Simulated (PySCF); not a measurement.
An unknown is described by computed data only.

Formula: C4H2N2S.

- NMR, other nuclei: isotropic shieldings of nuclei other than C and H, by class: -213 (1 N), -191 (1 N), -38 (1 S) ppm [GIAO PBE0/pcSseg-1]
- Triplet: lowest triplet excitation (Tamm–Dancoff): 3.43 eV [TDA wB97X-D/def2-SVPD]
- UV, strongest line: among the 8 lowest singlet transitions: S5 at 5.95 eV (208 nm, f = 0.099) [TDDFT wB97X-D/def2-SVPD]
- Rotational structure: rotational constants A, B, C: 8.116, 1.536, 1.292 GHz [GFN2-xTB]
- 13C NMR: chemical shifts (computed TMS as zero) by class: 153.4 (1 C), 143.9 (1 C), 91.9 (1 C), 79.0 (1 C) ppm [GIAO PBE0/pcSseg-1]
- Polarisability: 77.0 au [wB97X-D/def2-SVPD]

Gas-phase values; electronic properties from PySCF, density fitting. Levels stand in brackets. Geometry: GFN2-xTB; no solvent, vibrations or thermal averaging. NMR values are class means; diastereotopic atoms form classes of their own.

**Question.** What is the compound? Reason from the data.

**Answer.** Numbering: `[CH:1]#[C:2][c:3]1[cH:4][s:5][n:6][n:7]1`. Its formula, C4H2N2S, gives 5 degrees of unsaturation: 1 ring and 4 π bonds in the structure found (Kekulé form). 4 carbons fall into 4 classes; from least to most shielded: aromatic CH next to a ring sulfur [C4] (153.4 ppm), substituted aromatic carbon [C3] (143.9 ppm), terminal alkyne carbon [C1] (91.9 ppm), alkyne carbon [C2] (79.0 ppm). The other shieldings belong to: -213 ppm, pyridine-type nitrogen [N7]; -191 ppm, pyridine-type nitrogen [N6]; -38 ppm, ring sulfur [S5]. The optimised geometry has point group Cs and is an asymmetric top. Structure: `C#CC1=CSN=N1`. Computed isomers that give other values at the same levels: `C#Cc1nncs1` (13C chemical shifts (computed TMS as zero) by class: 154.3 (1 C), 152.1 (1 C), 99.3 (1 C), 78.7 (1 C) ppm); `C#Cc1cnns1` (13C chemical shifts (computed TMS as zero) by class: 151.1 (1 C), 147.9 (1 C), 108.0 (1 C), 76.0 (1 C) ppm). The assignments are read from this structure; whether some other isomer fits the data as well wasn't checked.

Wall time of the runs with 9 atoms in the input: PBE0/pcSseg-1 NMR shielding (3 runs), 11 to 12 s each; TDDFT wB97X-D/def2-SVPD, 19 s. They ran on one thread of Arm Neoverse V1. This isn't a like-for-like benchmark. The hosts were shared with other jobs, which can slow a run.
